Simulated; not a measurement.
Reactions of `[NH2][Sn][NH2]`.

Calculated with an electronic-structure code (gas phase, PBE0-D4/def2-TZVP geometries, no zero-point term in ΔE). CCSD(T)/CBS is the MP2 limit (def2-TZVPP, def2-QZVPP) plus CCSD(T) − MP2 in def2-TZVPP, frozen cores. This one scheme is used for every species. DFT in def2-TZVPP. def2 core potentials past Kr. For Br, Cd, Ga, Sn outer-core shells are correlated without core-valence functions, which leaves a few kJ/mol of doubt a bond. Scalar relativity is left out up to krypton. Each species was taken in one conformer, which may not be the lowest.

| reaction | CCSD(T)/CBS(def2) (kcal/mol) |
| --- | --- |
| `[NH2][Sn][NH2]` + `OBN([SiH3])[SiH3]` → `[NH2][Sn][N]([SiH3])[SiH3]` + `NBO` | -7.5 |
| `[NH2][Sn][NH2]` + `CCF` → `[NH2][Sn][F]` + `CCN` | -19.4 |
| `[NH2][Sn][NH2]` + `[SiH3][O][Cd][Br]` → `[NH2][Sn][O][SiH3]` + `[NH2][Cd][Br]` | -5.7 |
| `[NH2][Sn][NH2]` + `C[N](C)[Ga]([NH2])[OH]` → `[NH2][Sn][OH]` + `C[N](C)[Ga]([NH2])[NH2]` | -2.1 |
| `[NH2][Sn][NH2]` + `[SiH3]N[SiH3]` → `[NH2][Sn][N]([SiH3])[SiH3]` + NH₃ | ? |
| `[NH2][Sn][NH2]` + `C#C[SiH2]CO` → `[NH2][Sn][OH]` + `C#C[SiH2]CN` | -12.5 |
| `[NH2][Sn][NH2]` + `COC(O)(F)F` → `C[O][Sn][NH2]` + `NC(O)(F)F` | ? |

Q: Fill in the missing values. (Best estimate.)

A: The calculation gave: `[NH2][Sn][NH2]` + `[SiH3]N[SiH3]` → `[NH2][Sn][N]([SiH3])[SiH3]` + NH₃: -7.4 kcal/mol; `[NH2][Sn][NH2]` + `COC(O)(F)F` → `C[O][Sn][NH2]` + `NC(O)(F)F`: -4.9 kcal/mol.

Largest T1 diagnostic: 0.017, for `[NH2][Sn][F]`.

Wall times of runs on species here (4 to 16 atoms): PBE0-D4/def2-TZVPP single point (20 runs), 0.46 to 24 s each on 2 to 4 threads, plus one NVIDIA H100 GPU for 2 of the runs; PBE0-D4/def2-TZVP vibrational analysis (17 runs), 7.5 s to 4.1 min each on 2 to 4 threads, plus one NVIDIA H100 GPU for one of the runs. They ran on various AMD EPYC, Arm Neoverse and Intel Xeon processors (where recorded). Some hosts and some GPUs were shared, and the program was a development build.
